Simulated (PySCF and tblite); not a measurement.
2 E/Z isomers of C₄HF₄N, numbered alike:

```csv
isomer,SMILES,descriptors
A,[N:1]#[C:2]/[CH:3]=[C:4](/[F:5])[C:6]([F:7])([F:8])[F:9],3=4 E
B,[N:1]#[C:2]/[CH:3]=[C:4](\[F:5])[C:6]([F:7])([F:8])[F:9],3=4 Z
```

Protocol: conformer search, at most 4 conformers an isomer, PBE0-D3(BJ)/def2-SVP geometries, energies PBE0/def2-TZVP (IEF-PCM, chloroform) (D3(BJ) added where defined), GIAO shieldings wB97X-D/pcSseg-1 (IEF-PCM, chloroform), weights at 298.15 K with GFN2-xTB thermal terms. Programs: PySCF with density fitting and tblite.

Problem. What shifts does each isomer give (ppm)?

Solution. 
A: ¹H (against TMS): 5.97 (H3, 1H). ¹³C (against TMS): 174.1 (C4), 122.6 (C6), 119.0 (C2), 94.7 (C3). ¹⁹F (against CFCl3): -77.4 (F7/F8/F9), -92.1 (F5). ¹⁵N (against NH3): 327.9 (N1).

B: ¹H (against TMS): 5.76 (H3, 1H). ¹³C (against TMS): 172.7 (C4), 123.2 (C6), 119.3 (C2), 91.9 (C3). ¹⁹F (against CFCl3): -78.9 (F7/F8/F9), -89.8 (F5). ¹⁵N (against NH3): 327.4 (N1).

Unscaled ¹⁹F and ¹⁵N shifts at such levels can be off by tens of ppm; differences between conformers or isomers are more reliable. Shifts are unscaled: against experiment ¹³C can be off by 15 ppm or more and ¹H by 0.8 ppm. At least one structure keeps an imaginary mode at the tight-binding level.


¹⁵N shifts are against a computed isolated NH3 molecule, about 20 ppm from the liquid.

Time and hardware: the calculation behind this (10 atoms in its input) took 5.5 min of wall time on one thread of Intel Xeon, with a peak memory of 1.1 GiB. The host was shared, so the time is rough.
